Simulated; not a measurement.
# Vertical ionisation from total energies

System: hydrogen bromide (HBr), singlet, at a GFN2-xTB geometry. Level: the program with B3LYP/def2-TZVP. Sums are taken with unrounded values, so a last digit can differ.

Total energies at one geometry, open shells unrestricted:

```json
[
 {"state": "charge +0, multiplicity 1", "E (Eh)": "-2574.78860"},
 {"state": "charge +1, multiplicity 2", "E (Eh)": "-2574.35464"},
 {"state": "charge +0, multiplicity 3", "E (Eh)": "-2574.55149"}
]
```

Task: Work out the vertical ionisation energy, the singlet-triplet gap.

Result: IP = E(+1) - E(0) = 0.43395 Eh × 27.2114 eV/Eh = 11.81 eV. The triplet lies 0.23710 Eh = 6.45 eV above the singlet. All are values of this method in this basis, for the states on which the SCF converged; none is measured.
